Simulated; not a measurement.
Reactions of CH4BFO2, SMILES `OBOCF`.

Gas-phase electronic energies from the program, PBE0-D4/def2-TZVP geometries. CCSD(T)/CBS is the MP2 limit (def2-TZVPP, def2-QZVPP) plus CCSD(T) − MP2 in def2-TZVPP, frozen cores. This one scheme is used for every species. Double bonds are as drawn, so ΔE can hold a change between cis and trans. DFT in def2-TZVPP. For Ga outer-core shells are correlated without core-valence functions, which leaves a few kJ/mol of doubt a bond. Scalar relativity is left out up to krypton. Each species was taken in one conformer, which may not be the lowest.

```csv
reaction,B2PLYP (kJ/mol)
`OBOCF` + `C=CS` → `C=CSBO` + `OCF`,65
`OBOCF` + `[CH3][GaH][NH2]` → `[CH3][GaH][NH]CF` + `OBO`,-21
`OBOCF` + `C/C=N/C` → `C/N=C(\C)BO` + `OCF`,141
`OBOCF` + `C=C(O)S` → `C=C(O)SCF` + `OBO`,-20
`OBOCF` + `[SiH3]N[SiH3]` → `OBN([SiH3])[SiH3]` + `OCF`,23
```

Question: Give the CCSD(T)/CBS values in the same order. (An estimate is asked.)

Answer: The calculation gave: 60, -23, 132, -25, 17 kJ/mol.

Largest T1 diagnostic: 0.014, for `C=CSBO`.

Wall-clock times of runs on species here: PBE0-D4/def2-TZVP vibrational analysis (8 runs), 20 s to 4 min each. They ran on 2 to 4 threads of various Arm Neoverse and Intel Xeon processors (where recorded). Some shared hosts; development build.
